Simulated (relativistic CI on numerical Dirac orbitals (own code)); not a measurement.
# Electric-dipole transitions in Sg XXXIII

Method of calculation: Dirac-Coulomb-Breit CI, KLI orbitals optimised for each configuration, a model potential for QED, unscaled Slater integrals (own radial code, finite nucleus).

Configurations in the expansion (outside the closed core [Kr] 4d10 4f14): 5s2.5p6.5d6, 5s2.5p6.5d5.5f, 5s2.5p5.5d7, 5s2.5p4.5d8, 5s2.5p6.5d5.6s, 5s2.5p6.5d5.5g, 5s.5p6.5d7, 5s2.5p6.5d4.5f.6s, 5s2.5p6.5d5.6p, 5s2.5p6.5d4.6s2, 5p6.5d8, 5s2.5p6.5d5.6d, 5s2.5p6.5d5.7s, 5s.5p6.5d6.6s, 5s.5p6.5d5.6s2, 5p6.5d7.6s. Levels of other configurations are missing.

```csv
λ vac (Å),Lower,Upper,A (s⁻¹),log gf,S velocity/length
62.824,5s2.5p6.5d6 5D_4 [5],5s2.5p6.5d5.5f 3H°_5 [168],1.32e+11,-0.07,0.66
63.218,5s2.5p6.5d6 5D_3 [4],5s2.5p6.5d5.5f 3F°_4 [163],2.75e+11,0.17,0.64
63.393,5s2.5p6.5d6 5D_4 [5],5s2.5p6.5d5.5f 3F°_4 [163],1.37e+11,-0.13,0.62
63.697,5s2.5p6.5d6 3G_5 [7],5s2.5p6.5d5.5f 3I°_6 [169],1.91e+11,0.18,0.62
63.710,5s2.5p6.5d6 3G_5 [7],5s2.5p6.5d5.5f 3H°_5 [168],2.06e+11,0.14,0.66
63.824,5s2.5p6.5d6 3H_6 [8],5s2.5p6.5d5.5f 3I°_6 [169],1.58e+11,0.10,0.64
63.837,5s2.5p6.5d6 3H_6 [8],5s2.5p6.5d5.5f 3H°_5 [168],1.24e+11,-0.08,0.62
63.913,5s2.5p6.5d6 5D_3 [4],5s2.5p6.5d5.5f 3D°_3 [155],1.35e+11,-0.24,0.62
64.209,5s2.5p6.5d6 3D_3 [10],5s2.5p6.5d5.5f 3H°_4 [171],2.29e+11,0.10,0.64
64.209,5s2.5p6.5d6 5D_4 [5],5s2.5p6.5d5.5f 3G°_5 [153],9.65e+10,-0.18,0.63
64.374,5s2.5p6.5d6 1G_4 [14],5s2.5p6.5d5.5f 3I°_5 [185],2.62e+11,0.25,0.64
64.590,5s2.5p6.5d6 3F_4 [1],5s2.5p6.5d5.5f 3G°_5 [56],2.55e+11,0.24,0.64
64.593,5s2.5p6.5d6 3H_6 [8],5s2.5p6.5d5.5f 3K°_7 [162],2.86e+11,0.43,0.64
64.961,5s2.5p6.5d6 3H_6 [8],5s2.5p6.5d5.5f 3G°_5 [159],1.50e+11,0.02,0.59
65.098,5s2.5p6.5d6 3H_6 [8],5s2.5p6.5d5.5f 3I°_6 [156],1.42e+11,0.07,0.60
65.098,5s2.5p6.5d6 3P_2 [2],5s2.5p6.5d5.5f 3G°_3 [57],2.11e+11,-0.03,0.65
65.141,5s2.5p6.5d6 3G_5 [7],5s2.5p6.5d5.5f 3F°_4 [152],1.99e+11,0.06,0.59
65.382,5s2.5p6.5d6 3P_2 [2],5s2.5p6.5d5.5f 3D°_2 [55],2.20e+11,-0.15,0.59
65.951,5s2.5p6.5d6 3F_4 [1],5s2.5p6.5d5.5f 3F°_4 [54],1.87e+11,0.04,0.67
67.331,5s2.5p6.5d6 3F_4 [1],5s2.5p5.5d7 3D°_3 [50],1.81e+11,-0.06,0.63
```

Terms are leading LS components. Brackets give the number of a level in order of energy, since labels repeat. The list gives strong lines, with weight on those to low levels, among the lowest 200 of 2842 levels, so that lines to higher ones, which can be the strongest, are missing. Levels whose partners in the same complex of configurations lie outside the list can be far off, and so can their lines. Rates are taken at the computed energies, electric ones in the length gauge. A velocity-to-length ratio far from 1 marks an uncertain rate.

At this charge energies of transitions that change n are usually good to better than 1 %, and those within a shell (Δn = 0) to a few per cent. Terms inside the open d or f shell come out 10 to 20 % too wide with unscaled integrals.

LS names give the leading component of a level, which can be under half, so a name can repeat, a term be missing and a line seem to break the LS rules.

Cost: the calculation behind this took 2.5 s of wall time on one thread (processor not recorded).
